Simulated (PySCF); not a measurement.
C4H16Ga2N2, neutral, multiplicity 1.

```xyz
24

Ga     1.4628     0.0000     0.0882
Ga    -1.4628     0.0000     0.0882
N      0.0000     1.4192    -0.0501
C      0.0000     2.1219    -1.3416
C      0.0000     2.3851     1.0576
H     -0.8938     2.7628    -1.4480
H      0.8938     2.7628    -1.4480
H      0.0000     1.4019    -2.1719
H      0.8924     3.0362     1.0205
H     -0.8924     3.0362     1.0205
H      0.0000     1.8600     2.0225
H      2.0326     0.0000     1.5545
H      2.3225     0.0000    -1.2301
N      0.0000    -1.4192    -0.0501
C      0.0000    -2.3851     1.0576
C      0.0000    -2.1219    -1.3416
H     -0.8924    -3.0362     1.0205
H      0.8924    -3.0362     1.0205
H      0.0000    -1.8600     2.0225
H      0.8938    -2.7628    -1.4480
H     -0.8938    -2.7628    -1.4480
H      0.0000    -1.4019    -2.1719
H     -2.0326     0.0000     1.5545
H     -2.3225     0.0000    -1.2301
```
Charge 0, spin multiplicity 1.

The structure is a stationary point at B3LYP-D3(BJ)/def2-SVP. The isomer is the one that the SMILES or the coordinates give; other isomers of the formula were not compared.

Calculation: KT2/pcSseg-1 (PySCF). Non-relativistic, no solvent.

Computed absolute GIAO shielding of each atom: isotropic value and principal components (ppm):
```tsv
atom	σ(iso)	σ11	σ22	σ33	span
Ga1	1432.0	1327.1	1382.7	1586.2	259.1
Ga2	1432.0	1327.1	1382.7	1586.2	259.1
N3	219.9	196.6	217.4	245.8	49.1
C4	131.8	109.7	110.6	175.3	65.6
C5	133.6	109.1	114.2	177.6	68.5
H6	28.7	24.4	26.2	35.4	11.0
H7	28.7	24.4	26.2	35.4	11.0
H8	28.1	23.8	26.4	33.9	10.2
H9	28.8	24.4	26.4	35.7	11.3
H10	28.8	24.4	26.4	35.7	11.3
H11	28.0	23.9	26.1	34.2	10.3
H12	26.5	21.1	22.2	36.2	15.2
H13	26.6	21.2	22.1	36.3	15.1
N14	219.9	196.6	217.4	245.8	49.1
C15	133.6	109.1	114.2	177.6	68.5
C16	131.8	109.7	110.6	175.3	65.6
H17	28.8	24.4	26.4	35.7	11.3
H18	28.8	24.4	26.4	35.7	11.3
H19	28.0	23.9	26.1	34.2	10.3
H20	28.7	24.4	26.2	35.4	11.0
H21	28.7	24.4	26.2	35.4	11.0
H22	28.1	23.8	26.4	33.9	10.2
H23	26.5	21.1	22.2	36.2	15.2
H24	26.6	21.2	22.1	36.3	15.1
```
